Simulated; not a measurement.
Consider the cleavage of the B–Ga bond: `[BH2][Ga]([BH2])[F]` + `N=CF` → `BN=CF` + `[BH2][GaH][F]`.

Program: an electronic-structure code. Geometries: PBE0-D4/def2-TZVP. ΔE: electronic, gas phase. CBS: MP2 limit from def2 TZ/QZ plus the TZ coupled-cluster correction, frozen cores. This one scheme is used for every species. DFT in def2-TZVPP. For Ga outer-core shells are correlated without core-valence functions, which leaves a few kJ/mol of doubt a bond. Scalar relativity is left out up to krypton. Each species was taken in one conformer, which may not be the lowest.

```
         level  ΔE (kcal/mol)
     r2SCAN-D4          -33.6
MP2/def2-QZVPP          -31.3
```

What does CCSD(T)/CBS give? (Estimate.)

The calculation gave: -29.4 kcal/mol. The listed levels differ from it by -4.2, -1.9 kcal/mol.

Largest T1 diagnostic among the species: 0.015.

From PBE to PBE0 (25 % exact exchange), in def2-TZVPP and without D4, ΔE moves by +1.3 kcal/mol. At CCSD(T), def2-SVP lies −4.6 kcal/mol from the extrapolated value and def2-TZVPP −0.3 kcal/mol.

CCSD(T)/CBS has its own doubt, a few kJ/mol and more with outer-core shells, so smaller differences from it don't rank the levels.

Wall-clock times of runs on species here (5 to 8 atoms): PBE0-D4/def2-TZVPP single point (4 runs), 0.75 to 4 s each; CCSD(T)/def2-QZVPP single point, 5.7 min. They ran on 2 threads of various Arm Neoverse and Intel Xeon processors. The hosts were shared, so the times are rough. The program was a development build.
